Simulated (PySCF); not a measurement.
Dissociation curve of LiCl, singlet. Each curve is given relative to its own lowest point near equilibrium.

```
R / Å      A     B     C
-----  -----  ----  ----
1.49    64.2  73.3  76.1
1.60    29.8  39.4  41.6
1.71    11.1  19.0  20.5
1.83     1.9   6.7   7.6
1.88     0.4   3.8   4.4
1.96     0.0   1.0   1.3
2.01     0.7   0.2   0.3
2.07     2.4   0.0   0.0
2.15     5.6   0.8   0.6
2.23     9.7   2.4   2.1
2.32    14.9   5.0   4.5
2.51    27.3  12.0  11.2
2.73    42.6  21.1  20.1
3.02    62.4  33.1  31.7
3.33    82.1  44.7  43.0
3.65    99.8  55.0  53.1
4.06   118.2  65.7  63.9
4.46   131.5  73.0  72.4
4.95   143.0  78.6  80.8
5.49   151.5  82.6  83.1
6.03   157.3  85.2  83.3
6.98   163.6  88.1  83.3
7.99   167.8  89.7  83.3
```

Energies in kcal/mol.

Question: Assign the columns to these levels of theory: restricted Hartree-Fock/STO-3G (PySCF); UHF/aug-cc-pVDZ (PySCF); unrestricted B3LYP/6-31G*, spherical d (PySCF).

Answer: A is RHF/STO-3G; B is UKS-B3LYP/6-31G*; C is UHF.

The restricted form behind RHF/STO-3G keeps the bonding electrons paired and can't separate into open-shell fragments. The unrestricted determinant behind UKS-B3LYP/6-31G* is spin-contaminated at 4.46 to 7.99 Å (<S²> up to 0.6, against 0.00 for a pure singlet). The unrestricted determinant behind UHF is spin-contaminated at 5.49 to 7.99 Å (<S²> up to 1.0, against 0.00 for a pure singlet).
